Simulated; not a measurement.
**Worked example: vertical energy of the triplet above the singlet of NBrO (nitrosyl bromide)**

NBrO has 3 atoms, charge 0, and is taken as a singlet. As SMILES, `O=NBr`. The coordinates come from a GFN2-xTB relaxation.

```jsonl
{"atom": "O", "x (Å)": "0.9407", "y (Å)": "-0.6385", "z (Å)": "0.4488"}
{"atom": "N", "x (Å)": "-0.0748", "y (Å)": "-0.5821", "z (Å)": "-0.1035"}
{"atom": "Br", "x (Å)": "-0.8660", "y (Å)": "1.2206", "z (Å)": "-0.3453"}
```

Both states at this one shape; open shells run unrestricted unless said. 1 Eh = 27.2114 eV.

```tsv
level	program	singlet NBrO (Eh)	triplet NBrO (Eh)
revPBE/STO-3G	unnamed code	-2673.904688	-2673.834998
RPA@PBE/STO-3G, 11 core orbitals frozen	unnamed code	-2672.392807	-2672.330350
```

Problem. Work out the vertical gap, second state less first, at each level.

Solution. 
1. revPBE/STO-3G: -2673.834998 − (-2673.904688) = 0.069690 Eh = 1.90 eV.
2. RPA@PBE/STO-3G: -2672.330350 − (-2672.392807) = 0.062457 Eh = 1.70 eV.

No measured value is set beside it here; the levels span 1.70 to 1.90 eV. Spin-orbit coupling, which splits open shells on such heavy atoms by tenths of an eV, is left out. Minimal sets are far from the basis-set limit. All-electron rows are non-relativistic unless named.

Time and hardware: 4 timed runs behind this (inputs of 3 atoms) took 1.5 to 5.7 s of wall time each, on one thread of Arm Neoverse V1. Launch command of the longest: `dft run job.yaml --threads 1 --pin off --max-ram 2610MiB --events-out events.jsonl --progress --plain --runs-dir runs`. The hosts were shared with other jobs. The program was a development build.
